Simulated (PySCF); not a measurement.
Isomers of C2H13O2PSi3, one GFN2-xTB conformer each. Single-point energies are computed at PBE0/pcSseg-1 (PySCF, gas phase, no added dispersion term), electronic only.

| SMILES | GFN2-xTB relative energy (kcal/mol) |
| --- | --- |
| CO[Si@@H](O[SiH3])[Si@@H](C)P | 11.8 |
| CCO[Si@H](O)[SiH2][SiH2]P | 53.8 |
| OCCO[SiH2]P([SiH3])[SiH3] | 62.1 |
| CO[SiH](OC)P([SiH3])[SiH3] | 33.8 |
| C[C@@H]([SiH3])O[Si@@H](P)O[SiH3] | 0.0 |
| COCO[SiH2]P([SiH3])[SiH3] | 58.5 |
| CCO[SiH2]O[Si@@H]([SiH3])P | 4.9 |
| CO[SiH2]O[Si@H](P)C[SiH3] | 8.0 |

Conformers: `[CH3:1][O:2][Si@@H:3]([O:4][SiH3:5])[Si@@H:6]([CH3:7])[PH2:8]` with C1–O2–Si3–O4 47°, O2–Si3–O4–Si5 76°, O2–Si3–Si6–C7 80°, Si3–Si6–P8–H -136° and -44°; `[CH3:1][CH2:2][O:3][Si@H:4]([OH:5])[SiH2:6][SiH2:7][PH2:8]` with C1–C2–O3–Si4 -89°, C2–O3–Si4–O5 -60°, O3–Si4–O5–H -61°, O3–Si4–Si6–Si7 -21°, Si4–Si6–Si7–P8 -143°; `[OH:1][CH2:2][CH2:3][O:4][SiH2:5][P:6]([SiH3:7])[SiH3:8]` with H–O1–C2–C3 -45°, O1–C2–C3–O4 59°, C2–C3–O4–Si5 79°, C3–O4–Si5–P6 39°, O4–Si5–P6–Si7 65°; `[CH3:1][O:2][SiH:3]([O:4][CH3:5])[P:6]([SiH3:7])[SiH3:8]` with C1–O2–Si3–O4 161°, O2–Si3–O4–C5 56°, O2–Si3–P6–Si7 62°; `[CH3:1][C@@H:2]([SiH3:3])[O:4][Si@@H:5]([PH2:6])[O:7][SiH3:8]` with C1–C2–O4–Si5 84°, C2–O4–Si5–P6 35°, O4–Si5–P6–H -89° and 177°, O4–Si5–O7–Si8 -26°; `[CH3:1][O:2][CH2:3][O:4][SiH2:5][P:6]([SiH3:7])[SiH3:8]` with C1–O2–C3–O4 -70°, O2–C3–O4–Si5 -48°, C3–O4–Si5–P6 175°, O4–Si5–P6–Si7 66°; `[CH3:1][CH2:2][O:3][SiH2:4][O:5][Si@@H:6]([SiH3:7])[PH2:8]` with C1–C2–O3–Si4 -174°, C2–O3–Si4–O5 179°, O3–Si4–O5–Si6 24°, Si4–O5–Si6–Si7 -27°, O5–Si6–P8–H 179° and -88°; `[CH3:1][O:2][SiH2:3][O:4][Si@H:5]([PH2:6])[CH2:7][SiH3:8]` with C1–O2–Si3–O4 -52°, O2–Si3–O4–Si5 -10°, Si3–O4–Si5–P6 79°, O4–Si5–P6–H 74° and 167°, O4–Si5–C7–Si8 -41°.

Question: What does PBE0/pcSseg-1 give for the same structures?

Answer: 
| SMILES | PBE0/pcSseg-1 E (Eh) | PBE0/pcSseg-1 (kcal/mol) | GFN2-xTB (kcal/mol) | point group |
| --- | --- | --- | --- | --- |
| CO[SiH2]O[Si@H](P)C[SiH3] | -1443.59936 | 0.0 | 8.0 | C1 |
| CO[Si@@H](O[SiH3])[Si@@H](C)P | -1443.59079 | 5.4 | 11.8 | C1 |
| CCO[SiH2]O[Si@@H]([SiH3])P | -1443.58837 | 6.9 | 4.9 | C1 |
| C[C@@H]([SiH3])O[Si@@H](P)O[SiH3] | -1443.57567 | 14.9 | 0.0 | C1 |
| CO[SiH](OC)P([SiH3])[SiH3] | -1443.55807 | 25.9 | 33.8 | C1 |
| CCO[Si@H](O)[SiH2][SiH2]P | -1443.55758 | 26.2 | 53.8 | C1 |
| OCCO[SiH2]P([SiH3])[SiH3] | -1443.51558 | 52.6 | 62.1 | C1 |
| COCO[SiH2]P([SiH3])[SiH3] | -1443.51111 | 55.4 | 58.5 | C1 |

GFN2-xTB puts C[C@@H]([SiH3])O[Si@@H](P)O[SiH3] lowest instead; measured from each level's own lowest isomer, the values differ by up to 27.6 kcal/mol (CCO[Si@H](O)[SiH2][SiH2]P: 53.8 against 26.2). As drawn, the lowest has an Si–C bond, which the highest lacks. Neighbours under 2.5 kcal/mol apart (CO[Si@@H](O[SiH3])[Si@@H](C)P and CCO[SiH2]O[Si@@H]([SiH3])P; CO[SiH](OC)P([SiH3])[SiH3] and CCO[Si@H](O)[SiH2][SiH2]P) can change places with a better method, another conformer or zero-point energy.

Question: Which frontier levels, dipoles and rotational constants go with these structures?

Answer: 
| SMILES | HOMO (eV, PBE0/pcSseg-1) | LUMO (eV) | dipole (D) | A, B, C (MHz) |
| --- | --- | --- | --- | --- |
| CO[SiH2]O[Si@H](P)C[SiH3] | -7.41 | 0.18 | 1.32 | 868.0, 855.6, 561.4 |
| CO[Si@@H](O[SiH3])[Si@@H](C)P | -7.13 | -0.51 | 1.67 | 1083, 720.7, 465.4 |
| CCO[SiH2]O[Si@@H]([SiH3])P | -7.23 | -0.28 | 2.42 | 1379, 572.2, 458.4 |
| C[C@@H]([SiH3])O[Si@@H](P)O[SiH3] | -7.33 | 0.19 | 1.10 | 1118, 629.8, 482.1 |
| CO[SiH](OC)P([SiH3])[SiH3] | -7.03 | 0.10 | 1.55 | 1110, 767.1, 615.7 |
| CCO[Si@H](O)[SiH2][SiH2]P | -7.26 | -0.53 | 2.63 | 1478, 448.0, 365.8 |
| OCCO[SiH2]P([SiH3])[SiH3] | -7.29 | -0.52 | 2.17 | 1679, 497.5, 435.1 |
| COCO[SiH2]P([SiH3])[SiH3] | -7.11 | -0.25 | 0.98 | 1715, 492.6, 419.9 |

Run times: 8 timed runs behind this (PBE0/pcSseg-1 NMR shielding; inputs of 21 atoms) needed 44 s to 2.5 min of wall time each (median 52 s), on one thread of various Arm Neoverse and Intel Xeon processors. The hosts were shared with other jobs.
